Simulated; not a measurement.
Someone proposes this structure and relaxes it. GeF(CH3)3, start shape: square planar, trans C/C, C/F.

```xyz
14

Ge     0.4956     0.0000     0.0000
F      2.2005     0.0000     0.0000
C      0.4956     1.8879     0.0000
H      0.4956     2.2517    -1.0275
H     -0.3942     2.2517     0.5137
H      1.3854     2.2517     0.5137
C     -1.3923     0.0000     0.0000
H     -1.7561     0.0000    -1.0275
H     -1.7561    -0.8898     0.5137
H     -1.7561     0.8898     0.5137
C      0.4956    -1.8879     0.0000
H      0.4956    -2.2517     1.0275
H     -0.3942    -2.2517    -0.5137
H      1.3854    -2.2517    -0.5137
```
Charge 0, spin multiplicity 1.

Problem. Does this structure survive relaxation with PBE0/def2-TZVP, restricted, and what comes out?

Solution. After 26 energy evaluations the energy has fallen by 3.69 eV and the intended bonds are there, in a shape that is tetrahedral. The end point (C3v): minimum.

Final geometry:
```xyz
14

Ge     0.1363     0.0103     0.3453
F      0.7815     0.0596     1.9810
C      0.7822     1.6356    -0.5036
H      0.4305     1.6972    -1.5356
H      0.4231     2.5110     0.0394
H      1.8729     1.6499    -0.5061
C     -1.7950    -0.0335     0.5629
H     -2.2917    -0.0619    -0.4093
H     -2.0892    -0.9177     1.1300
H     -2.1324     0.8539     1.1002
C      0.8636    -1.6136    -0.4378
H      0.5494    -2.4829     0.1415
H      0.5153    -1.7354    -1.4656
H      1.9537    -1.5727    -0.4423
```

Bonds are judged by distance (1.2 times the sum of covalent radii, 1.32 for bridging hydrogen, 1.5 where pieces are held stiffly; atoms across a flat four-ring of two O, N, S or halogen bridges, and doubly bridged s-block atoms, are not joined).
